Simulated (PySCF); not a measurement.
**Radial density of Cm³⁺ (curium, charge +3)**

r2SCAN, [Rn] 5f7, high-spin 8S determinant. Calculation: PySCF 2.14, in cc-pVTZ-X2C (11s10p8d6f3g1h, 161 functions); the spin-free X2C one-electron Hamiltonian (Gaussian nucleus).

| r (bohr) | 4πr²ρ (e/bohr) | 4πr²(ρα − ρβ) |
| --- | --- | --- |
| 0.0110 | 134.9 | 0.0000 |
| 0.0185 | 125.3 | -0.0002 |
| 0.0311 | 178.7 | -0.0018 |
| 0.0523 | 171.2 | -0.0004 |
| 0.0879 | 165.9 | 0.1515 |
| 0.148 | 150.3 | 1.0683 |
| 0.249 | 132.2 | 1.5930 |
| 0.419 | 68.87 | 0.0228 |
| 0.704 | 41.89 | 5.1858 |
| 1.18 | 17.13 | 5.8140 |
| 1.99 | 4.897 | 1.1216 |
| 3.35 | 0.1748 | 0.0346 |
| 5.63 | 0.0003010 | 0.0002 |

Densities and radii are taken from the X2C orbitals without a picture-change correction, which distorts them close to the nucleus.

Spin-orbit coupling, which splits the p, d and f shells strongly at this Z, is absent.

Run time: the PySCF run behind this took 14 s on 2 threads of Arm Neoverse V2. The host was shared with other jobs. Work shared with other runs, such as the integrals, isn't counted.
